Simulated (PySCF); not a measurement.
Computed vibrations of [Eu(CO)]3+

[Eu(CO)]3+ (singlet in the valence; each metal's 4f electrons, 6 of them, lie in its core potential, out of spins and levels). PySCF 2.14.0, RKS PBE0, Eu lcecp-1-SVP with ECP52, C def2-SVP, O def2-SVP; non-relativistic Hamiltonian with scalar-relativistic core potentials where named; density fitting; no spin-orbit coupling. Central differences of gradients.

```xyz
3

Eu    0.0000    0.0000   -0.5017
C     0.0000    0.0000    2.1055
O     0.0000    0.0000    3.2167
```

Run from Python with OMP_NUM_THREADS=2. Where DIIS fails, smearing, a level shift and second-order steps follow.
It took 8.2 s on 2 threads of Arm Neoverse V1 (shared host).

Question: What are the harmonic wavenumbers and infrared intensities?

Answer: Modes are labelled in C∞v; negative numbers are unstable modes, those under 60 cm⁻¹ near the noise; a finer grid moves soft modes by up to 10 cm⁻¹.
| cm⁻¹ | km/mol | symmetry |
| --- | --- | --- |
| 259 | 13.0 | σ+ |
| 261 | 0.1 | π |
| 261 | 0.1 | π |
| 2412 | 1.7 | σ+ |

Question: Is this a minimum?

Answer: Yes. Ideal gas at 298.15 K and 1 bar: S = 286.0 J/(mol K), Cp = 51.0 J/(mol K), H − H(0 K) = 12.4 kJ/mol (rigid rotor, harmonic modes, spin degeneracy alone, that of the 4f electrons in the core included).

An lcecp potential fixes the number of 4f electrons, so in runs with it no electron can move into or out of that shell.
